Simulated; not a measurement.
Starting geometry of a relaxation: [CH2]+, start shape: linear.

```xyz
3

C      0.0000     0.0000     0.0000
H      0.0000     0.0000     1.0797
H      0.0000     0.0000    -1.0797
```
Charge +1, spin multiplicity 2.

Method: frozen-core CCSD(T)/def2-TZVP, unrestricted as run.

After 3 energy evaluations the energy has fallen by 0.58 kJ/mol and the intended bonds are there, in a shape that is linear. The end point (D∞h): first-order saddle, 816i cm⁻¹. The lowest imaginary mode moves mainly H2, H3. The symmetry of the start probably held the run here.
Displaced along the imaginary mode, the structure relaxes by a further 12.79 kJ/mol and now the bonds are those of the previous point, in a shape that is bent, 140° (now against before: sorted bond angles differing by up to 40°). The end point (C2v): minimum.

Final geometry:
```xyz
3

C     -0.1251     0.0000     0.0000
H      0.2458     0.0000     1.0328
H      0.2458     0.0000    -1.0328
```

At the end point <S²> of the reference = 0.76. At the first point: This linear structure has bending modes that are not degenerate, as happens for one component of a Π or Δ state; one real determinant describes such a state only in part. At the first point: The multiplicity was held at 2; other spin states were not compared, and one may lie lower. Bonds are judged by distance (1.2 times the sum of covalent radii, 1.32 for bridging hydrogen, 1.5 where pieces are held stiffly; atoms across a flat four-ring of two O, N, S or halogen bridges, and doubly bridged s-block atoms, are not joined).
